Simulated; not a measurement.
Values are calculated unless marked as measured or tabulated.
Species: Th I. Configuration: [Rn] 6d1.5 7s2 7p0.5 (fractional occupations, a model configuration).

Level of theory: scalar-relativistic Kohn-Sham, BLYP, spin-polarised, spherical densities, finite nucleus; open shells are filled with parallel spins first (spin-orbit coupling, left out, can overturn this in heavy ions); Fermi nuclear charge, rms radius 5.7848 fm (a radial shooting solver on a logarithmic mesh with Libxc functionals).

Energy parts (hartree):
| part | energy |
|---|---|
| total | -26434.6565 |
| kinetic | 30779.4030 |
| electron-nucleus | -66628.7532 |
| Hartree | 9869.0931 |
| exchange-correlation | -454.3994 |

Orbitals (lengths in bohr, moments of r in powers of bohr; <r^-3> diverges for s and p1/2; r(90%) holds 90 % of the orbital's charge):
| orbital | occ. | eigenvalue (hartree) | <r^-3> | r(90%) |
|---|---|---|---|---|
| 1s up | 1 | -4039.498 | - | 0.0261 |
| 1s down | 1 | -4039.498 | - | 0.0261 |
| 2s up | 1 | -749.1983 | - | 0.0924 |
| 2s down | 1 | -749.1975 | - | 0.0924 |
| 2p up | 3 | -627.4602 | 43290 | 0.0897 |
| 2p down | 3 | -627.4595 | 43290 | 0.0897 |
| 3s up | 1 | -187.8056 | - | 0.224 |
| 3s down | 1 | -187.8053 | - | 0.224 |
| 3p up | 3 | -153.7951 | 10410 | 0.234 |
| 3p down | 3 | -153.7948 | 10410 | 0.234 |
| 3d up | 5 | -123.1696 | 1180 | 0.220 |
| 3d down | 5 | -123.1690 | 1180 | 0.220 |
| 4s up | 1 | -47.23251 | - | 0.475 |
| 4s down | 1 | -47.23176 | - | 0.475 |
| 4p up | 3 | -36.10596 | 2702 | 0.515 |
| 4p down | 3 | -36.10525 | 2702 | 0.515 |
| 4d up | 5 | -24.53225 | 277.6 | 0.549 |
| 4d down | 5 | -24.53140 | 277.6 | 0.549 |
| 4f up | 7 | -12.13991 | 61.17 | 0.576 |
| 4f down | 7 | -12.13900 | 61.17 | 0.576 |
| 5s up | 1 | -10.43166 | - | 0.985 |
| 5s down | 1 | -10.42906 | - | 0.985 |
| 5p up | 3 | -7.03762 | 619.2 | 1.12 |
| 5p down | 3 | -7.03520 | 619.1 | 1.12 |
| 5d up | 5 | -3.37520 | 50.99 | 1.35 |
| 5d down | 5 | -3.37285 | 51.00 | 1.35 |
| 6s up | 1 | -1.72552 | - | 2.18 |
| 6s down | 1 | -1.71525 | - | 2.17 |
| 6p up | 3 | -0.89871 | 103.1 | 2.70 |
| 6p down | 3 | -0.88119 | 104.8 | 2.69 |
| 7s up | 1 | -0.18619 | - | 5.73 |
| 7s down | 1 | -0.16714 | - | 5.88 |
| 6d up | 1.5 | -0.14661 | 4.188 | 4.65 |
| 6d down | 0 | -0.12357 | 4.133 | 4.78 |
| 7p up | 0.5 | -0.05963 | 8.748 | 8.54 |
| 7p down | 0 | -0.04925 | 7.464 | 9.09 |

The highest occupied level is 7p up at -1.623 eV. The configuration is held as typed, so some empty levels lie below it. Summed over all electrons, <r^2> = 120.1 bohr^2, which gives a Langevin (diamagnetic) susceptibility term of -95.1 x 10^-6 cm^3/mol. The spin density at the nucleus is -2.38 e/bohr^3 (1s -0.05, 2s -0.40, 3s 0.02, 4s 0.36, 5s -0.09, 6s -10.48, 7s 8.26). The density falls to 0.001 e/bohr^3 at r = 5.57 bohr. The electron density at the nucleus is 5.731e+06 e/bohr^3 (large components only). Spin moment in Bohr magnetons: 2.

Time and hardware: the calculation behind this took 0.34 s on one thread (processor not recorded).
